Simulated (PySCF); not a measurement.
Isomers of C2H11PSSi2.

All values: CAM-B3LYP/def2-SVPD (PySCF) at GFN2-xTB geometries, gas phase, one conformer each. Core orbitals are frozen in the response; Δα² is half the sum of the squared differences of the principal polarisabilities.

(1) Rank by HOMO energy, highest first.
A. `[CH3:1][C@@H:2]([SiH3:3])[S:4][SiH2:5][PH2:6]` with C1–C2–S4–Si5 72°, C2–S4–Si5–P6 27°, S4–Si5–P6–H 164° and 71°
B. `[CH3:1][SiH2:2][Si@@H:3]([PH2:4])[S:5][CH3:6]` with C1–Si2–Si3–P4 32°, Si2–Si3–P4–H -77° and -169°, Si2–Si3–S5–C6 55°
C. `[CH3:1][CH2:2][SiH2:3][S:4][SiH2:5][PH2:6]` with C1–C2–Si3–S4 -63°, C2–Si3–S4–Si5 177°, Si3–S4–Si5–P6 -57°, S4–Si5–P6–H -164° and -71°
D. `[CH3:1][S:2][C@H:3]([SiH3:4])[SiH2:5][PH2:6]` with C1–S2–C3–Si4 -85°, S2–C3–Si5–P6 69°, C3–Si5–P6–H -158° and -65°

(2) Rank by HOMO–LUMO gap, highest first.
A. `[CH3:1][S:2][CH2:3][SiH2:4][SiH2:5][PH2:6]` with C1–S2–C3–Si4 59°, S2–C3–Si4–Si5 38°, C3–Si4–Si5–P6 -136°, Si4–Si5–P6–H -161° and -68°
B. `[CH3:1][S:2][C@H:3]([SiH3:4])[SiH2:5][PH2:6]` with C1–S2–C3–Si4 -85°, S2–C3–Si5–P6 69°, C3–Si5–P6–H -158° and -65°
C. `[CH3:1][CH2:2][SiH2:3][S:4][SiH2:5][PH2:6]` with C1–C2–Si3–S4 -63°, C2–Si3–S4–Si5 177°, Si3–S4–Si5–P6 -57°, S4–Si5–P6–H -164° and -71°
D. `[CH3:1][SiH2:2][Si@@H:3]([PH2:4])[S:5][CH3:6]` with C1–Si2–Si3–P4 32°, Si2–Si3–P4–H -77° and -169°, Si2–Si3–S5–C6 55°
E. `[CH3:1][C@@H:2]([SiH3:3])[S:4][SiH2:5][PH2:6]` with C1–C2–S4–Si5 72°, C2–S4–Si5–P6 27°, S4–Si5–P6–H 164° and 71°

(3) Rank by polarisability anisotropy Δα, highest first.
A. `[CH3:1][S:2][Si@:3]([CH3:4])([SiH3:5])[PH2:6]` with C1–S2–Si3–C4 -154°, S2–Si3–P6–H -174° and 94°
B. `[CH3:1][C@@H:2]([SiH3:3])[S:4][SiH2:5][PH2:6]` with C1–C2–S4–Si5 72°, C2–S4–Si5–P6 27°, S4–Si5–P6–H 164° and 71°
C. `[CH3:1][Si@H:2]([PH2:3])[CH2:4][S:5][SiH3:6]` with C1–Si2–P3–H 167° and 74°, C1–Si2–C4–S5 -45°, Si2–C4–S5–Si6 -76°
D. `[CH3:1][S:2][C@H:3]([SiH3:4])[SiH2:5][PH2:6]` with C1–S2–C3–Si4 -85°, S2–C3–Si5–P6 69°, C3–Si5–P6–H -158° and -65°
E. `[CH3:1][CH2:2][S:3][SiH2:4][PH:5][SiH3:6]` with C1–C2–S3–Si4 -77°, C2–S3–Si4–P5 -174°, S3–Si4–P5–Si6 -46°
F. `[CH3:1][CH2:2][SiH2:3][S:4][SiH2:5][PH2:6]` with C1–C2–Si3–S4 -63°, C2–Si3–S4–Si5 177°, Si3–S4–Si5–P6 -57°, S4–Si5–P6–H -164° and -71°

## Answers

(1) D (-7.66 eV), B (-7.93 eV), A (-8.15 eV), C (-8.31 eV).

(2) C (9.14 eV), E (8.83 eV), B (8.51 eV), D (8.30 eV), A (7.99 eV).

(3) E (7.29 Å³), C (6.75 Å³), F (5.77 Å³), B (5.36 Å³), D (4.10 Å³), A (2.17 Å³).

All values together:

| SMILES | μ (D) | HOMO (eV) | LUMO (eV) | α (Å³) | Δα (Å³) |
| --- | --- | --- | --- | --- | --- |
| CS[Si@](C)([SiH3])P | 1.24 | -7.82 | 0.50 | 19.43 | 2.17 |
| CC[SiH2]S[SiH2]P | 0.67 | -8.31 | 0.83 | 18.65 | 5.77 |
| C[SiH2][Si@@H](P)SC | 2.07 | -7.93 | 0.37 | 19.22 | 6.03 |
| CSC[SiH2][SiH2]P | 1.05 | -7.60 | 0.40 | 18.98 | 4.15 |
| CS[C@H]([SiH3])[SiH2]P | 1.82 | -7.66 | 0.85 | 18.57 | 4.10 |
| CCS[SiH2]P[SiH3] | 1.32 | -8.14 | 0.74 | 19.12 | 7.29 |
| C[Si@H](P)CS[SiH3] | 1.38 | -7.96 | 0.80 | 18.75 | 6.75 |
| C[C@@H]([SiH3])S[SiH2]P | 1.27 | -8.15 | 0.67 | 18.69 | 5.36 |

Conformers: `[CH3:1][S:2][Si@:3]([CH3:4])([SiH3:5])[PH2:6]` with C1–S2–Si3–C4 -154°, S2–Si3–P6–H -174° and 94°; `[CH3:1][CH2:2][SiH2:3][S:4][SiH2:5][PH2:6]` with C1–C2–Si3–S4 -63°, C2–Si3–S4–Si5 177°, Si3–S4–Si5–P6 -57°, S4–Si5–P6–H -164° and -71°; `[CH3:1][SiH2:2][Si@@H:3]([PH2:4])[S:5][CH3:6]` with C1–Si2–Si3–P4 32°, Si2–Si3–P4–H -77° and -169°, Si2–Si3–S5–C6 55°; `[CH3:1][S:2][CH2:3][SiH2:4][SiH2:5][PH2:6]` with C1–S2–C3–Si4 59°, S2–C3–Si4–Si5 38°, C3–Si4–Si5–P6 -136°, Si4–Si5–P6–H -161° and -68°; `[CH3:1][S:2][C@H:3]([SiH3:4])[SiH2:5][PH2:6]` with C1–S2–C3–Si4 -85°, S2–C3–Si5–P6 69°, C3–Si5–P6–H -158° and -65°; `[CH3:1][CH2:2][S:3][SiH2:4][PH:5][SiH3:6]` with C1–C2–S3–Si4 -77°, C2–S3–Si4–P5 -174°, S3–Si4–P5–Si6 -46°; `[CH3:1][Si@H:2]([PH2:3])[CH2:4][S:5][SiH3:6]` with C1–Si2–P3–H 167° and 74°, C1–Si2–C4–S5 -45°, Si2–C4–S5–Si6 -76°; `[CH3:1][C@@H:2]([SiH3:3])[S:4][SiH2:5][PH2:6]` with C1–C2–S4–Si5 72°, C2–S4–Si5–P6 27°, S4–Si5–P6–H 164° and 71°.

Timing: 8 timed runs behind this (TDDFT CAM-B3LYP/def2-SVPD; inputs of 17 atoms) took 75 s to 1.7 min of wall time each (median 87 s), on one thread of Arm Neoverse N1 or Arm Neoverse V1. The hosts were shared with other jobs, which can slow a run.
